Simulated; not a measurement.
All-electron atom: Dy in [Xe] 4f10 6s2.

All-electron calculation, scalar-relativistic Kohn-Sham, PBEsol, spin-unpolarised, spherical densities, point nucleus. Program: a radial shooting solver on a logarithmic mesh with Libxc functionals.

Energy parts (hartree):
total: -12153.2416
kinetic: 13112.0354
electron-nucleus: -29747.1593
Hartree: 4740.8494
exchange-correlation: -258.9670

Orbitals (lengths in bohr, moments of r in powers of bohr; r(max) is where P^2 peaks):
orbital  occ.  eigenvalue (hartree)   r(max)      <r^2>
1s          2             -1971.272  0.01338  0.0006096
2s          2             -328.2734  0.07605   0.009523
2p          6             -291.2932  0.06169   0.007710
3s          2             -73.06205   0.2155    0.06290
3p          6             -61.71200   0.2117    0.06317
3d         10             -47.11583   0.1729    0.05285
4s          2             -14.44105   0.4940     0.3172
4p          6             -10.70457   0.5160     0.3591
4d         10              -5.61878   0.5345     0.4320
4f         10              -0.11591   0.5387      1.094
5s          2              -1.79926    1.157      1.907
5p          6              -0.93264    1.324      2.731
5d          0              -0.04372    2.112      15.67
6s          2              -0.13836    3.462      19.11
6p          0              -0.04193    4.769      40.02

The highest occupied level is 4f at -3.154 eV. Summed over all electrons, <r^2> = 77.56 bohr^2, which gives a Langevin (diamagnetic) susceptibility term of -61.4 x 10^-6 cm^3/mol.

The run behind this took 0.13 s (wall time) on one thread (processor not recorded).
